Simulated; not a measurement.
Reactions of C2H8SiTe (`C[SiH2][Te]C`).

Program: an electronic-structure code. Geometries: PBE0-D4/def2-TZVP. ΔE: electronic, gas phase. CBS: MP2 limit from def2 TZ/QZ plus the TZ coupled-cluster correction, frozen cores. This one scheme is used for every species, atoms too. For atomizations the MP2-based limit and the directly extrapolated one differ by several kJ/mol either way, and by 10 to 25 for some Ge, Se and Sn compounds, so smaller differences from it don't rank the levels. DFT in def2-TZVPP. B3LYP here is the variant with VWN-RPA as its local correlation; programs differ in this. Open shells (•) are unrestricted, without spin–orbit coupling. Spin–orbit coupling would lower the free atoms: a little for C, Si; strongly for Te. Elements past krypton have def2 core potentials. For Te outer-core shells are correlated without core-valence functions, so the limit isn't a true one: a few kJ/mol of doubt a bond, and 10 to 20 or more in all where bonds break to atoms. One conformer a species, not always the lowest.

```tsv
reaction	B3LYP-D4 (eV)	B2PLYP (eV)	PBE0-D4 (eV)	CCSD(T)/CBS(def2) (eV)
`C[SiH2][Te]C` + `N[SiH2]F` → `C[Te][SiH](N)F` + `C[SiH3]`	0.06	0.09	0.06	0.09
`C[SiH2][Te]C` + H₂O → `C[Te][SiH2]O` + CH₄	-0.97	-1.00	-0.87	-0.90
`C[SiH2][Te]C` + `BC` → `CB[Te]C` + `C[SiH3]`	-0.21	-0.25	-0.22	-0.24
`C[SiH2][Te]C` → `[CH2]` (triplet) + `C[SiH2][TeH]`	4.47	4.44	4.50	4.58
`C[SiH2][Te]C` + `C=C` → `C=C[Te][SiH2]C` + CH₄	-0.15	-0.14	-0.15	-0.13
`C[SiH2][Te]C` + `[SiH3][SiH3]` → `C[Te][SiH2][SiH3]` + `C[SiH3]`	-0.03	-0.02	-0.03	-0.03
`C[SiH2][Te]C` + `C=N` → `C[Te]C=N` + `C[SiH3]`	0.77	0.76	0.84	0.85
`C[SiH2][Te]C` + `CC[SiH](O)F` → `C[Te][SiH](O)F` + `CC[SiH2]C`	0.16	0.18	0.17	0.18
`C[SiH2][Te]C` + `O[Si](Cl)(Cl)Cl` → `CO[Si](Cl)(Cl)Cl` + `C[SiH2][TeH]`	0.48	0.52	0.53	0.59
`C[SiH2][Te]C` → 2 C• + 8 H• + Si• + Te•	42.01	41.46	41.96	42.19
```

Largest T1 diagnostic: 0.013, for `CB[Te]C`.

Wall times of runs on species here (3 to 14 atoms): PBE0-D4/def2-TZVPP single point (22 runs), 0.2 to 7.5 s each on 2 to 4 threads, plus one NVIDIA H100 GPU for one of the runs; CCSD(T)/def2-TZVPP single point (22 runs), 0.3 s to 5.2 min each on 2 to 4 threads, plus one NVIDIA H100 GPU for 2 of the runs. They ran on various AMD EPYC, Arm Neoverse and Intel Xeon processors (where recorded). Some hosts and some GPUs were shared, and the program was a development build.
